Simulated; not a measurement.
Computed with an electronic-structure code on PBE0-D4/def2-TZVP structures; ΔE is electronic, products minus reactants. CBS: MP2 limit from def2 TZ/QZ plus the TZ coupled-cluster correction, frozen cores. DFT in def2-TZVPP. HSE06 is defined as in plane-wave codes. Each species was taken in one conformer, which may not be the lowest.

`O[Si](O)(O)O[SiH2]F` + `C[O][AlH2]` → `O[Si](O)(O)[O][AlH2]` + `CO[SiH2]F`  (redistribution)

```tsv
level	ΔE (kJ/mol)
HSE06-D4	-8.5
ωB97M-V	-9.8
PBE-QIDH	-10.3
HSE06	-9.3
```

What does CCSD(T)/CBS give? (Estimate.)

Computed: -10.8 kJ/mol. The listed levels differ from it by 2.3, 1.0, 0.5, 1.5 kJ/mol.

Largest T1 diagnostic among the species: 0.012.

Leaving LDA and LC-ωPBE aside and taking each functional with its dispersion term where it has one, the values, not all of them listed here, spread over 3.2 kJ/mol, from PBE-QIDH to BLYP-D4.

CCSD(T)/CBS has its own doubt, a few kJ/mol and more with outer-core shells, so smaller differences from it don't rank the levels.

Wall-clock times of runs on species here: PBE0-D4/def2-TZVP vibrational analysis (3 runs), 27 s to 6 min each. They ran on 2 to 4 threads of AMD EPYC or Arm Neoverse V2 (where recorded). Some shared hosts; development build.
